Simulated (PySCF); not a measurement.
Atom-mapped SMILES (the numbers label the heavy atoms): `[CH3:1][C:2]([CH3:3])([CH3:4])[SiH2:5][O:6][GeH3:7]`; H(Xn) means a hydrogen on atom n.

Geometry: PBE0-D3(BJ)/def2-SVP; GIAO absolute shieldings from PySCF 2.14, gas phase, non-relativistic, averaged over equivalent atoms.

At PBE0/pcSseg-1 (220 basis functions, 50 s wall time on 1 thread of an Arm Neoverse V1, shared host):
```csv
atoms,σ (ppm)
C1/C3/C4,158.7
C2,165.3
Si5,350.5
O6,333.2
Ge7,1403.9
H(Ge7),26.05
H(Si5),26.57
H(C1)/H(C3)/H(C4),30.34
```

**Question.** Estimate the result of repeating the calculation with HF/pcSseg-1.

**Answer.** 
| atoms | σ at HF/pcSseg-1 | change |
| --- | --- | --- |
| C1/C3/C4 | 167.2 | +8.5 |
| C2 | 180.1 | +14.8 |
| Si5 | 400.0 | +49.5 |
| O6 | 358.5 | +25.3 |
| Ge7 | 1589.0 | +185.1 |
| H(Ge7) | 27.01 | +0.96 |
| H(Si5) | 27.57 | +1.00 |
| H(C1)/H(C3)/H(C4) | 30.83 | +0.49 |

The largest change is at Ge7 (germanium bonded to O, 3 H). Cost: 220 basis functions, 36 s wall time on 1 thread of an Arm Neoverse V1, shared host.

Relativistic effects, spin–orbit coupling among them, are left out; they matter for Ge and for the light atoms bonded to it.
